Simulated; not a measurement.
Neutral hassium, configuration [Rn] 5f14 6d6 7s2.

Calculated with a radial shooting solver on a logarithmic mesh with Libxc functionals: Dirac Kohn-Sham, PBE, spin-unpolarised, spherical densities, finite nucleus; open shells are shared between the two j in proportion to 2j + 1; Fermi nuclear charge, rms radius 5.97 fm (estimated from 0.836 A^(1/3) + 0.57 fm).

Energy parts (eV):
| part | energy |
|---|---|
| total | -1166313.60 |
| kinetic | 1601249.56 |
| electron-nucleus | -3171186.68 |
| Hartree | 421385.89 |
| exchange-correlation | -17762.38 |

Orbitals (lengths in bohr, moments of r in powers of bohr):
orbital,occ.,eigenvalue (eV),<r^4>,<1/r>,<r>,<r^2>
1s1/2,2,-173472.9,7.873e-08,169.8,0.01052,0.0001601
2s1/2,2,-34622.06,9.692e-06,44.90,0.04319,0.002289
2p1/2,2,-33673.28,5.157e-06,45.29,0.03386,0.001497
2p3/2,4,-24841.34,0.00001385,27.52,0.04655,0.002647
3s1/2,2,-9173.033,0.0003470,15.89,0.1139,0.01503
3p1/2,2,-8714.303,0.0002824,15.89,0.1056,0.01319
3p3/2,4,-6597.113,0.0005761,11.16,0.1282,0.01917
3d3/2,4,-5877.275,0.0003495,11.06,0.1095,0.01409
3d5/2,6,-5498.998,0.0004208,10.30,0.1158,0.01562
4s1/2,2,-2558.524,0.006579,6.783,0.2447,0.06781
4p1/2,2,-2337.068,0.006393,6.698,0.2404,0.06607
4p3/2,4,-1743.008,0.01185,5.086,0.2822,0.09053
4d3/2,4,-1396.939,0.01140,4.917,0.2741,0.08657
4d5/2,6,-1297.324,0.01329,4.647,0.2855,0.09368
4f5/2,6,-842.1164,0.01128,4.427,0.2655,0.08149
4f7/2,8,-813.2781,0.01212,4.326,0.2708,0.08465
5s1/2,2,-633.2514,0.09906,3.118,0.4883,0.2669
5p1/2,2,-536.6256,0.1099,3.013,0.4981,0.2790
5p3/2,4,-372.0773,0.2050,2.387,0.5824,0.3808
5d3/2,4,-231.0927,0.2852,2.177,0.6225,0.4395
5d5/2,6,-207.3411,0.3375,2.066,0.6490,0.4777
6s1/2,2,-103.7646,1.975,1.346,1.029,1.180
6p1/2,2,-71.2856,2.817,1.229,1.113,1.390
5f5/2,6,-44.8501,0.9724,1.649,0.7934,0.7402
6p3/2,4,-40.8548,6.558,0.9560,1.365,2.096
5f7/2,8,-40.3618,1.092,1.604,0.8142,0.7806
7s1/2,2,-7.7274,124.1,0.4574,2.787,8.828
6d3/2,2.4,-6.4071,41.42,0.6577,1.983,4.654
6d5/2,3.6,-4.4900,65.48,0.5990,2.181,5.697

The highest occupied level is 6d5/2 at -4.490 eV. The electron density at the nucleus is 2.46e+07 e/bohr^3.

Cost: the run behind this needed 3.8 s (wall time) on one thread (processor not recorded).
